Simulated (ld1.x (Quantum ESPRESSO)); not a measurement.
# Pseudopotential generation for francium: ultrasoft, PBEsol, scalar-relativistic.

The input file (ld1.x (Quantum ESPRESSO) 7.5):

```
&input
   title='Fr', zed=87., rel=1, dft='PBESOL', iswitch=3,
   config='[Rn] 6d-2 7s1 7p0',
   nld=3, rlderiv=3.95, eminld=-4.0, emaxld=5.0, deld=0.02
 /
 &inputp
   pseudotype=3, tm=.true., lloc=-1, rcloc=2.85,
   nlcc=.true., new_core_ps=.true., rcore=2.05,
   file_pseudopw='Fr.UPF', file_wfcaegen='ae.wfc', file_wfcncgen='nc.wfc', file_beta='beta', file_chi='chi', file_wfcusgen='us.wfc'
 /
6
6S  1  0   2.00   0.00  2.25  2.40  0.0
7S  2  0   1.00   0.00  2.25  2.40  0.0
6P  2  1   6.00   0.00  3.10  3.65  0.0
7P  3  1   0.00   0.00  3.10  3.65  0.0
6D  3  2  -2.00   0.40  2.85  3.15  0.0
6D  3  2  -2.00   2.00  2.85  3.15  0.0
 &test
   configts(1)='6s2 6p6 7s1 7p0'
 /
```

Command:

```bash
ld1.x < Fr.in > Fr.out
```

Resulting log (shortened: banner, matrices, multipoles, cross overlaps and the repeated all-electron block are left out):

```
[... start of the log left out ...]
       r > 2.06 : true rho core
      Core charge pseudized with two Bessel functions
      Integrated core pseudo-charge :   6.05

      Wfc   6S  rcut= 2.246  Using Troullier-Martins method
      Wfc-us  6S rcutus= 2.421  Estimated cut-off energy=     9.04 Ry

      Wfc   7S  rcut= 2.246  Using Troullier-Martins method
      Wfc-us  7S rcutus= 2.421  Estimated cut-off energy=    16.86 Ry

      Wfc   6P  rcut= 3.108  Using Troullier-Martins method
      Wfc-us  6P rcutus= 3.611  Estimated cut-off energy=     6.56 Ry

      Wfc   7P  rcut= 3.108  Using Troullier-Martins method
      Wfc-us  7P rcutus= 3.611  Estimated cut-off energy=    12.10 Ry

      Wfc   6D  rcut= 2.884  Using Troullier-Martins method
      Wfc-us  6D rcutus= 3.187  Estimated cut-off energy=    11.49 Ry

      Wfc   6D  rcut= 2.884  Using Troullier-Martins method
      Wfc-us  6D rcutus= 3.187  Estimated cut-off energy=    18.74 Ry

     ------------------- End of pseudopotential generation -------------------

     Computing logarithmic derivative in   3.96641

       Warning: n=2, l=1 expected 0 nodes, found 1
       Setting wfc to zero for this iteration
       (This warning will only be printed once per wavefunction)

 %%%%%%%%%%%%%%%%%%%%%%%%%%%%%%%%%%%%%%%%%%%%%%%%%%%%%%%%%%%%%%%%%%%%%%%%%%%%%%
     Error in routine chargeps (1):
     negative rho
 %%%%%%%%%%%%%%%%%%%%%%%%%%%%%%%%%%%%%%%%%%%%%%%%%%%%%%%%%%%%%%%%%%%%%%%%%%%%%%

     stopping ...
```

The run stopped because the pseudo-density turned negative during the self-consistent test, most likely because a state had been found with a wrong node count and its wave set to zero before.

The run took about 0.56 s on one core of a shared server CPU.
